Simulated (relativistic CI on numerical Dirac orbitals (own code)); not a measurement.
Energy levels of Th⁸⁰⁺

Calculated at this level of theory: Dirac-Coulomb-Breit CI, orbitals from a KLI potential per configuration, a model potential for QED, unscaled Slater integrals (own radial code, finite nucleus).

Configuration list (outside the closed core 1s2): 2s2 2p6, 2s2 2p5 3s, 2s2 2p5 3p, 2s2 2p5 3d, 2s 2p6 3s, 2s 2p6 3p, 2s 2p6 3d, 2s2 2p5 4s, 2s2 2p5 4p, 2s2 2p5 4d, 2s2 2p5 4f, 2s2 2p4 3s2, 2s2 2p4 3s 3p, 2s2 2p5 5s, 2s2 2p4 3s 3d, 2s2 2p5 5p, 2s2 2p4 3p2, 2s2 2p5 5d, 2s2 2p5 5f, 2s2 2p5 5g, 2s 2p6 4s, 2s2 2p4 3p 3d, 2s 2p6 4p, 2s 2p5 3s2, 2s 2p6 4d, 2s2 2p4 3d2, 2s 2p6 4f, 2s 2p5 3s 3p, 2s 2p5 3s 3d, 2s 2p5 3p2, 2s 2p6 5s, 2s 2p5 3p 3d, 2s 2p6 5p, 2s 2p6 5d, 2s 2p6 5f, 2s 2p6 5g. Levels of other configurations are missing.

| No. | Configuration | Term | J | E (eV) | % | Next component (%) | Lifetime (s) |
| --- | --- | --- | --- | --- | --- | --- | --- |
| 1 | 2s2 2p6 | 1S | 0 | 0.0 | 100 |  |  |
| 2 | 2s2 2p5 3s | 3P° | 2 | 12318.8 | 100 |  | 3.69e-11 |
| 3 | 2s2 2p5 3s | 1P° | 1 | 12330.3 | 66 | 34 3P° | 2.36e-15 |
| 4 | 2s2 2p5 3p | 3P | 1 | 12525.5 | 50 | 31 3S | 3.13e-12 |
| 5 | 2s2 2p5 3p | 3D | 2 | 12526.1 | 50 | 33 1D | 3.18e-13 |
| 6 | 2s2 2p5 3p | 3D | 3 | 13503.3 | 100 |  | 8.68e-14 |
| 7 | 2s2 2p5 3p | 1P | 1 | 13504.4 | 56 | 36 3S | 8.87e-14 |
| 8 | 2s2 2p5 3p | 3P | 2 | 13521.1 | 67 | 33 1D | 6.62e-14 |
| 9 | 2s2 2p5 3p | 1S | 0 | 13597.3 | 64 | 36 3P | 6.88e-14 |
| 10 | 2s2 2p5 3d | 3P° | 0 | 13708.3 | 100 |  | 1.24e-13 |
| 11 | 2s2 2p5 3d | 3F° | 3 | 13718.2 | 54 | 40 1F° | 1.21e-13 |
| 12 | 2s2 2p5 3d | 3P° | 1 | 13720.6 | 61 | 36 3D° | 2.75e-15 |
| 13 | 2s2 2p5 3d | 3D° | 2 | 13730.7 | 54 | 19 1D° | 1.17e-13 |
| 14 | 2s2 2p5 3d | 3F° | 4 | 13927.8 | 100 |  | 2.11e-12 |
| 15 | 2s2 2p5 3d | 1D° | 2 | 13938.1 | 48 | 42 3P° | 8.78e-13 |
| 16 | 2s2 2p5 3d | 3D° | 3 | 13950.6 | 71 | 27 1F° | 1.97e-12 |
| 17 | 2s2 2p5 3d | 1P° | 1 | 13985.8 | 62 | 23 3P° | 1.57e-16 |
| 18 | 2s2 2p5 3s | 3P° | 0 | 15826.8 | 100 |  | 2.16e-12 |
| 19 | 2s2 2p5 3s | 3P° | 1 | 15830.1 | 66 | 34 1P° | 9.21e-15 |
| 20 | 2s2 2p5 3p | 3D | 1 | 16024.1 | 74 | 22 1P | 2.05e-12 |
| 21 | 2s2 2p5 3p | 3P | 0 | 16093.6 | 64 | 35 1S | 6.25e-13 |
| 22 | 2s 2p6 3s | 3S | 1 | 16493.1 | 100 |  | 6.35e-15 |
| 23 | 2s 2p6 3s | 1S | 0 | 16543.7 | 100 |  | 6.76e-15 |
| 24 | 2s 2p6 3p | 3P° | 1 | 16702.6 | 67 | 33 1P° | 7.58e-16 |
| 25 | 2s 2p6 3p | 3P° | 0 | 16704.4 | 100 |  | 6.44e-15 |
| 26 | 2s2 2p5 3p | 3D | 2 | 17016.7 | 50 | 33 1D | 6.26e-14 |
| 27 | 2s2 2p5 3p | 3P | 1 | 17018.1 | 50 | 29 3S | 7.65e-14 |
| 28 | 2s2 2p5 3d | 3F° | 2 | 17227.7 | 75 | 20 1D° | 1.12e-13 |
| 29 | 2s2 2p5 3d | 3D° | 1 | 17254.7 | 50 | 34 1P° | 2.47e-16 |
| 30 | 2s2 2p5 3d | 3P° | 2 | 17446.5 | 47 | 36 3D° | 5.14e-13 |
| 31 | 2s2 2p5 3d | 3F° | 3 | 17449.9 | 44 | 33 1F° | 1.12e-12 |
| 32 | 2s 2p6 3p | 3P° | 2 | 17679.9 | 77 | 23 2s2 2p5 4s 3P° | 4.29e-15 |
| 33 | 2s 2p6 3p | 1P° | 1 | 17694.0 | 65 | 32 3P° | 1.06e-15 |
| 34 | 2s2 2p5 4s | 1P° | 1 | 17705.5 | 65 | 32 3P° | 2.15e-15 |
| 35 | 2s2 2p5 4s | 3P° | 2 | 17707.5 | 77 | 23 2s 2p6 3p 3P° | 8.22e-15 |
| 36 | 2s2 2p5 4p | 3D | 2 | 17785.1 | 50 | 33 1D | 4.20e-15 |
| 37 | 2s2 2p5 4p | 3P | 1 | 17785.7 | 50 | 30 3S | 4.36e-15 |
| 38 | 2s 2p6 3d | 3D | 1 | 17895.8 | 100 |  | 7.20e-15 |
| 39 | 2s 2p6 3d | 3D | 2 | 17902.0 | 65 | 35 1D | 5.84e-15 |
| 40 | 2s 2p6 3d | 3D | 3 | 18108.0 | 99 | 1 2s2 2p5 4p 3D | 6.78e-15 |
| 41 | 2s 2p6 3d | 1D | 2 | 18126.8 | 65 | 35 3D | 5.59e-15 |
| 42 | 2s2 2p5 4p | 1P | 1 | 18188.0 | 56 | 36 3S | 9.48e-15 |
| 43 | 2s2 2p5 4p | 3D | 3 | 18188.0 | 99 | 1 2s 2p6 3d 3D | 1.00e-14 |
| 44 | 2s2 2p5 4p | 3P | 2 | 18194.1 | 67 | 33 1D | 9.67e-15 |
| 45 | 2s2 2p5 4p | 1S | 0 | 18219.5 | 66 | 34 3P | 9.64e-15 |

Energies count from the lowest computed level; ° marks odd parity; lifetimes are radiative, by E1, M1, E2, M2 decay to levels of this space only.

The mean weight of the leading LS term, summed over parents, in these 45 levels is 71 %, and that of the leading jj configuration (from the same eigenvectors) 99 %, so jj coupling describes them better and the LS labels are nominal.

At this charge energies of transitions that change n are usually good to better than 1 %, and those within a shell (Δn = 0) to a few per cent.

LS names give the leading component of a level, which can be under half, so a name can repeat, a term be missing and a line seem to break the LS rules.

The run behind this needed 3.8 s on one thread (processor not recorded).
